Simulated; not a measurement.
Results of a calculation; reference values are marked as such.
Species: Po+. Configuration: [Hg] 6p3.

Level of theory: scalar-relativistic Kohn-Sham, r2SCAN, spin-polarised, spherical densities, finite nucleus; open shells are filled with parallel spins first (spin-orbit coupling, left out, can overturn this in heavy ions); meta-GGA in the generalised Kohn-Sham scheme; Fermi nuclear charge, rms radius 5.5628 fm (a radial shooting solver on a logarithmic mesh with Libxc functionals).

Energy parts (eV):
part                       energy
total                  -603761.04
kinetic                 686796.06
electron-nucleus      -1509880.76
Hartree                 230295.12
exchange-correlation    -10971.46

Orbitals (lengths in bohr, moments of r in powers of bohr; r(90%) holds 90 % of the orbital's charge):
| orbital | occ. | eigenvalue (eV) | r(90%) |
|---|---|---|---|
| 1s up | 1 | -93331.69 | 0.0285 |
| 1s down | 1 | -93331.60 | 0.0285 |
| 2s up | 1 | -16883.65 | 0.102 |
| 2s down | 1 | -16883.65 | 0.102 |
| 2p up | 3 | -14404.61 | 0.0975 |
| 2p down | 3 | -14404.57 | 0.0975 |
| 3s up | 1 | -4116.614 | 0.247 |
| 3s down | 1 | -4116.590 | 0.247 |
| 3p up | 3 | -3407.911 | 0.256 |
| 3p down | 3 | -3407.876 | 0.256 |
| 3d up | 5 | -2704.555 | 0.240 |
| 3d down | 5 | -2704.521 | 0.240 |
| 4s up | 1 | -971.3395 | 0.529 |
| 4s down | 1 | -971.2702 | 0.529 |
| 4p up | 3 | -738.2217 | 0.571 |
| 4p down | 3 | -738.1516 | 0.571 |
| 4d up | 5 | -473.5181 | 0.615 |
| 4d down | 5 | -473.4372 | 0.615 |
| 5s up | 1 | -183.5119 | 1.15 |
| 4f up | 7 | -183.4925 | 0.677 |
| 4f down | 7 | -183.3984 | 0.676 |
| 5s down | 1 | -183.2935 | 1.15 |
| 5p up | 3 | -117.2161 | 1.32 |
| 5p down | 3 | -117.0842 | 1.32 |
| 5d up | 5 | -42.6266 | 1.77 |
| 5d down | 5 | -42.2930 | 1.74 |
| 6s up | 1 | -26.4587 | 2.96 |
| 6s down | 1 | -23.7978 | 2.88 |
| 6p up | 3 | -14.2238 | 3.78 |
| 6p down | 0 | -10.8524 | 3.73 |

The highest occupied level is 6p up at -14.224 eV. For comparison, the ionisation energy in NIST's Atomic Spectra Database is 19 eV (semi-empirical). In exact Kohn-Sham theory the highest level is minus the ionisation energy, but local and semilocal functionals leave it too shallow, through self-interaction and a potential that decays too fast; potentials with the right tail come closer. The spin density at the nucleus is -37.02 e/bohr^3 (1s -1.89, 2s 0.87, 3s 1.16, 4s 1.03, 5s 5.20, 6s -43.39). The density falls to 0.001 e/bohr^3 at r = 4.31 bohr. Spin moment in Bohr magnetons: 3. Summed over all electrons, <r^2> = 61.89 bohr^2, which gives a Langevin (diamagnetic) susceptibility term of -49 x 10^-6 cm^3/mol.

Run time: the calculation behind this took 0.27 s (wall time) on one thread (processor not recorded).
